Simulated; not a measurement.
All-electron atom: Ac42+ in [Kr] 4d10 4f1. All-electron calculation, scalar-relativistic Kohn-Sham, exchange-only LDA, spin-polarised, spherical densities, point nucleus; open shells are filled with parallel spins first (spin-orbit coupling, left out, can overturn this in heavy ions). Program: a radial shooting solver on a logarithmic mesh with Libxc functionals.

Radial electron density D(r) = 4 pi r^2 rho(r):

| r (bohr) | D(r) (e/bohr) | spin D(r) |
|---|---|---|
| 0.001029 | 19.43 | -0.0000649 |
| 0.00116 | 22.77 | -0.0000757 |
| 0.001308 | 26.60 | -0.0000880 |
| 0.001475 | 30.96 | -0.000102 |
| 0.001663 | 35.91 | -0.000118 |
| 0.001875 | 41.46 | -0.000135 |
| 0.002114 | 47.64 | -0.000154 |
| 0.002384 | 54.43 | -0.000174 |
| 0.002688 | 61.81 | -0.000196 |
| 0.00303 | 69.70 | -0.000219 |
| 0.003417 | 77.98 | -0.000243 |
| 0.003852 | 86.48 | -0.000266 |
| 0.004343 | 94.97 | -0.000290 |
| 0.004897 | 103.2 | -0.000312 |
| 0.005521 | 110.7 | -0.000334 |
| 0.006225 | 117.2 | -0.000356 |
| 0.007019 | 122.4 | -0.000378 |
| 0.007914 | 125.7 | -0.000403 |
| 0.008923 | 127.2 | -0.000436 |
| 0.01006 | 126.6 | -0.000484 |
| 0.01134 | 124.2 | -0.000556 |
| 0.01279 | 120.6 | -0.000663 |
| 0.01442 | 116.6 | -0.000817 |
| 0.01626 | 113.3 | -0.00103 |
| 0.01833 | 112.1 | -0.00131 |
| 0.02067 | 114.1 | -0.00165 |
| 0.0233 | 120.0 | -0.00202 |
| 0.02628 | 129.8 | -0.00236 |
| 0.02963 | 142.5 | -0.00258 |
| 0.0334 | 155.8 | -0.00251 |
| 0.03766 | 166.9 | -0.00187 |
| 0.04246 | 173.0 | -0.000224 |
| 0.04788 | 172.3 | 0.00322 |
| 0.05398 | 164.9 | 0.00994 |
| 0.06086 | 153.6 | 0.0226 |
| 0.06862 | 143.1 | 0.0462 |
| 0.07737 | 137.9 | 0.0890 |
| 0.08724 | 140.7 | 0.164 |
| 0.09836 | 149.6 | 0.289 |
| 0.1109 | 158.8 | 0.489 |
| 0.125 | 160.2 | 0.785 |
| 0.141 | 148.8 | 1.20 |
| 0.159 | 125.8 | 1.72 |
| 0.1792 | 98.81 | 2.32 |
| 0.2021 | 78.36 | 2.93 |
| 0.2278 | 70.86 | 3.43 |
| 0.2569 | 74.53 | 3.71 |
| 0.2896 | 80.69 | 3.66 |
| 0.3266 | 79.94 | 3.27 |
| 0.3682 | 68.43 | 2.61 |
| 0.4151 | 49.44 | 1.84 |
| 0.4681 | 29.72 | 1.13 |
| 0.5278 | 14.68 | 0.596 |
| 0.595 | 5.867 | 0.264 |
| 0.6709 | 1.861 | 0.0962 |
| 0.7564 | 0.4580 | 0.0281 |
| 0.8529 | 0.08520 | 0.00637 |
| 0.9616 | 0.01163 | 0.00109 |
| 1.084 | 0.001124 | 0.000135 |

D(r) has 4 maxima, at r = 0.00914, 0.0446, 0.120, 0.306 bohr, and minima at 0.0182, 0.0786, 0.230 bohr, inside which lie 1.85, 10.94, 29.20 electrons.

Cost: the calculation behind this took 0.23 s on one thread (processor not recorded).
